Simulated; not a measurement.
Task: Spin polarisation of the 2s1 shell in B2+. Start: [He] 2s(up 0.5, down 0.5); electrons of 2s are moved from spin down to spin up, other shells keep equal spins. All-electron calculation, non-relativistic Kohn-Sham, PBEsol, spin-polarised, spherical densities, point nucleus. Program: a radial shooting solver on a logarithmic mesh with Libxc functionals. Estimate the energy gained and the exchange splitting at a moment of 0.75 Bohr magnetons.

Result: At moment 0.75 the spin-polarisation energy is -0.463 eV and the 2s exchange splitting 2.510 eV, that is 3.346 eV per Bohr magneton; E = -I m^2/4 would give I = 3.295 eV.

Two timed runs behind this needed 0.08 s of wall time each, on one thread (processor not recorded).
